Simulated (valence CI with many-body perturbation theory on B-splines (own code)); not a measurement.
**From CI to CI+MBPT in Rf XLII**

Calculated by relativistic CI+MBPT: three valence electrons over a frozen Dirac-Fock core [Kr] 4d10 4f14, radial functions for each j: 11 s, 11 p, 9 d, 7 f, 5 g, 2 h, 1 i, with the one-electron correlation potential Σ1 (screened to all orders), the two-electron term Σ2, the three-electron term Σ3, Breit, model QED; selected single and double excitations, second order for the rest (own B-spline code, finite nucleus).

No measured spectrum was set against this ion. As an estimate, large intervals hold to a few tenths of a per cent, small ones and those within an open d or f shell to about a per cent. The list stops below the first excitations out of the core. The start configuration was taken from a lighter ion of the sequence.

Each rung adds one term. CI alone is the Dirac-Coulomb CI over the frozen core; QED comes last and gives the full result, which names the levels. Energies are above (5s^2 5p1/2) J=1/2 on the same rung, in cm⁻¹.

Levels are named by their leading jj configuration (3d3/2^4 stands for four electrons in 3d with j = 3/2), which in mixed levels can hold well under half, so a name can repeat and another be missing. Letters in brackets count levels of one name in rising energy.

| Level | CI alone |
| --- | --- |
| (5s 5p1/2^2) J=1/2 | 760495 |
| (5s^2 5p3/2) J=3/2 | 1335950 |
| (5s 5p1/2 5p3/2) J=3/2 [a] | 2002820 |
| (5s 5p1/2 5p3/2) J=5/2 | 2061740 |
| (5s 5p1/2 5p3/2) J=3/2 [b] | 2136230 |
| (5s 5p1/2 5p3/2) J=1/2 | 2145610 |

(1) What do these energies become with core correlation, Breit and QED?

(2) How does the ionisation energy move along the ladder, and which term matters most?

## Answers

(1) (5s 5p1/2^2) J=1/2 759345 (-1150); (5s^2 5p3/2) J=3/2 1332300 (-3654); (5s 5p1/2 5p3/2) J=3/2 [a] 2004600 (+1774); (5s 5p1/2 5p3/2) J=5/2 2059380 (-2354); (5s 5p1/2 5p3/2) J=3/2 [b] 2127150 (-9080); (5s 5p1/2 5p3/2) J=1/2 2132700 (-12911).

(2) CI alone 1709.4, + Σ1 1712.8, + Σ2 1713.3, + Σ3 1713.3, + Breit 1710.1, + QED 1709.9 eV. The largest step is Σ1, 3.4 eV, with Breit about as large (-3.2).

The run behind this took 86 s of wall time on one thread of Arm Neoverse V1. The host was shared with other jobs.
